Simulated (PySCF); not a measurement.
GeH6O2Si, SMILES [OH][GeH2][O][SiH3]. Atoms are numbered in the order given.

```xyz
10

O      1.8387     0.2623     0.5143
Ge     0.5862    -0.7795    -0.1824
O     -0.8435     0.2113    -0.5276
Si    -1.7246     1.3156     0.3458
H      2.1660     0.9273    -0.1011
H      1.0046    -1.3625    -1.5388
H      0.2700    -1.7946     0.9191
H     -3.0753     1.4285    -0.2754
H     -1.0688     2.6589     0.3271
H     -1.8717     0.8776     1.7695
```
Charge 0, spin multiplicity 1.

Geometry: PBE0-D3(BJ)/def2-SVP. The structure was generated by enumeration, and PubChem lists no compound with its InChIKey, so it may never have been made. One conformer was computed; it need not be the lowest.

All values below come from PBE/def2-TZVP run with PySCF.

ESP charges are fitted to the potential on shells at 1.4 to 2.0 van der Waals radii. Atomic charges (e):

```tsv
atom	meta-Löwdin	IAO	ESP fit	Löwdin
O1	-0.71	-0.74	-0.62	-0.22
Ge2	0.91	1.00	0.52	0.31
O3	-0.78	-0.82	-0.37	-0.11
Si4	0.68	0.81	0.34	0.10
H5	0.34	0.36	0.41	[?]
H6	-0.07	-0.10	-0.06	[?]
H7	-0.06	-0.09	-0.01	[?]
H8	-0.09	-0.13	-0.07	[?]
H9	-0.11	-0.14	-0.07	[?]
H10	-0.11	-0.14	-0.07	[?]
```

Problem. Complete the blanks. (An estimate is asked for; the answer gives what the named calculation found.)

Solution. 
- H5, Löwdin: 0.16
- H6, Löwdin: -0.06
- H7, Löwdin: -0.05
- H8, Löwdin: -0.04
- H9, Löwdin: -0.05
- H10, Löwdin: -0.05
